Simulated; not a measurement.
Species: the einsteinium ion Es2+. Configuration: [Rn] 5f8.75 6d2.25 (fractional occupations, a model configuration).

Method: scalar-relativistic Kohn-Sham, SCAN, spin-unpolarised, spherical densities, finite nucleus; meta-GGA in the generalised Kohn-Sham scheme; Fermi nuclear charge, rms radius 5.85 fm (estimated from 0.836 A^(1/3) + 0.57 fm); computed with a radial shooting solver on a logarithmic mesh with Libxc functionals.

Energy parts (eV):
part                       energy
total                  -919691.70
kinetic                1117730.19
electron-nucleus      -2358927.88
Hartree                 336210.83
exchange-correlation    -14704.83

Orbitals (lengths in bohr, moments of r in powers of bohr; <r^-3> diverges for s and p1/2):
| orbital | occ. | eigenvalue (eV) | <r^-3> |
|---|---|---|---|
| 1s | 2 | -139157.3 | - |
| 2s | 2 | -26841.73 | - |
| 2p | 6 | -21676.92 | 65370 |
| 3s | 2 | -6970.967 | - |
| 3p | 6 | -5556.705 | 16340 |
| 3d | 10 | -4461.811 | 1684 |
| 4s | 2 | -1878.687 | - |
| 4p | 6 | -1416.817 | 4468 |
| 4d | 10 | -997.7627 | 426.6 |
| 4f | 14 | -572.7071 | 97.94 |
| 5s | 2 | -451.0920 | - |
| 5p | 6 | -303.7227 | 1140 |
| 5d | 10 | -160.2323 | 92.43 |
| 6s | 2 | -81.1186 | - |
| 6p | 6 | -45.8103 | 182.7 |
| 5f | 8.75 | -29.1170 | 11.80 |
| 6d | 2.25 | -16.3771 | 7.439 |

The highest occupied level is 6d at -16.377 eV. Summed over all electrons, <r^2> = 60.17 bohr^2, which gives a Langevin (diamagnetic) susceptibility term of -47.7 x 10^-6 cm^3/mol. The electron density at the nucleus is 1.255e+07 e/bohr^3 (large components only). The density falls to 0.001 e/bohr^3 at r = 3.98 bohr.

Run on one thread of a shared host, so times are rough (Arm Neoverse V2): 0.17 s of CPU time, 0.17 s wall, 12 iterations on 2299 mesh points.
